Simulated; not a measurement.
Input (CCSD(T)/aug-cc-pVDZ):

Input:
```yaml
crystal:
  periodic: [false, false, false]
  atoms:
    - {symbol: C, position_ang: [-2.31071278, -0.74072958, 0.55884399]}
    - {symbol: C, position_ang: [-0.81743622, -1.06648569, 0.72537649]}
    - {symbol: C, position_ang: [0.09254407, -0.10139320, 0.03844941]}
    - {symbol: C, position_ang: [0.12231708, 1.33152170, 0.46438876]}
    - {symbol: C, position_ang: [-0.48827850, 2.29877475, -0.56515987]}
    - {symbol: C, position_ang: [1.10810650, -0.59431584, -0.93872282]}
    - {symbol: C, position_ang: [2.35446195, -1.19483572, -0.25871685]}
    - {symbol: H, position_ang: [-2.93031247, -1.46236306, 1.09570732]}
    - {symbol: H, position_ang: [-2.59713018, -0.76018506, -0.49431802]}
    - {symbol: H, position_ang: [-2.54271875, 0.25197087, 0.94871263]}
    - {symbol: H, position_ang: [-0.59555988, -1.09171072, 1.80320970]}
    - {symbol: H, position_ang: [-0.62956762, -2.07814897, 0.35486033]}
    - {symbol: H, position_ang: [-0.40381597, 1.45030666, 1.41621057]}
    - {symbol: H, position_ang: [1.15996474, 1.64153472, 0.64868714]}
    - {symbol: H, position_ang: [0.02306967, 2.22027911, -1.52626386]}
    - {symbol: H, position_ang: [-1.54290874, 2.07451017, -0.73148741]}
    - {symbol: H, position_ang: [-0.40751380, 3.33416726, -0.22600499]}
    - {symbol: H, position_ang: [0.66557032, -1.35856616, -1.58745412]}
    - {symbol: H, position_ang: [1.42748144, 0.22196711, -1.59395346]}
    - {symbol: H, position_ang: [2.84670422, -0.45336264, 0.37359532]}
    - {symbol: H, position_ang: [2.08273084, -2.04350896, 0.37166828]}
    - {symbol: H, position_ang: [3.07799348, -1.54210876, -0.99992407]}
basis:
  gaussian:
    orbitals: aug-cc-pVDZ
magnetization: {spin_polarized: true, initial_magnetization: 1}
correlation: {method: ccsd_t, electrons: outside_noble_gas}
output: {forces: true}
```

End of the output:

```
Atom 8 at    -2.597130    -0.760185    -0.494318 Å, force    -0.115471    -0.015362    -0.483419 eV/Å
Atom 9 at    -2.542719     0.251971     0.948713 Å, force    -0.090818     0.461814     0.189078 eV/Å
Atom 10 at    -0.595560    -1.091711     1.803210 Å, force     0.097448     0.003223     0.444065 eV/Å
Atom 11 at    -0.629568    -2.078149     0.354860 Å, force     0.085559    -0.453616    -0.183313 eV/Å
Atom 12 at    -0.403816     1.450307     1.416211 Å, force    -0.246395     0.044385     0.430593 eV/Å
Atom 13 at     1.159965     1.641535     0.648687 Å, force     0.449646     0.125703     0.072530 eV/Å
Atom 14 at     0.023070     2.220279    -1.526264 Å, force     0.245522    -0.047148    -0.431683 eV/Å
Atom 15 at    -1.542909     2.074510    -0.731487 Å, force    -0.488578    -0.117085    -0.062448 eV/Å
Atom 16 at    -0.407514     3.334167    -0.226005 Å, force     0.038002     0.453010     0.155181 eV/Å
Atom 17 at     0.665570    -1.358566    -1.587454 Å, force    -0.200835    -0.336014    -0.274246 eV/Å
Atom 18 at     1.427481     0.221967    -1.593953 Å, force     0.143322     0.376089    -0.284040 eV/Å
Atom 19 at     2.846704    -0.453363     0.373595 Å, force     0.213237     0.350915     0.285216 eV/Å
Atom 20 at     2.082731    -2.043509     0.371668 Å, force    -0.143690    -0.388071     0.286418 eV/Å
Atom 21 at     3.077993    -1.542109    -0.999924 Å, force     0.312482    -0.149498    -0.330810 eV/Å
Dipole moment:     0.018631    -0.011746     0.012181 e Å
```
